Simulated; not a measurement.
Harmonic frequencies (cm⁻¹) at PBE0-D4/def2-TZVP from the program: 94, 303, 429, 448, 493, 631, 817, 979, 988, 1019, 1093, 1112, 1197, 1235, 1330, 1372, 1413, 1465, 3115, 3124, 3178.

Q: Which molecule is it?
A. `FC1CC(=S)O1`
B. `C#CC(O)(F)S`
C. `[NH2][GeH2][OH]`
D. `N[SiH](F)[SeH]`

A: A.

Wall times of runs on species here: PBE0-D4/def2-TZVP vibrational analysis (4 runs), 89 s to 2 min each. They ran on 2 to 4 threads of AMD EPYC 7B13 or Arm Neoverse V1 (where recorded). Some shared hosts; development build.
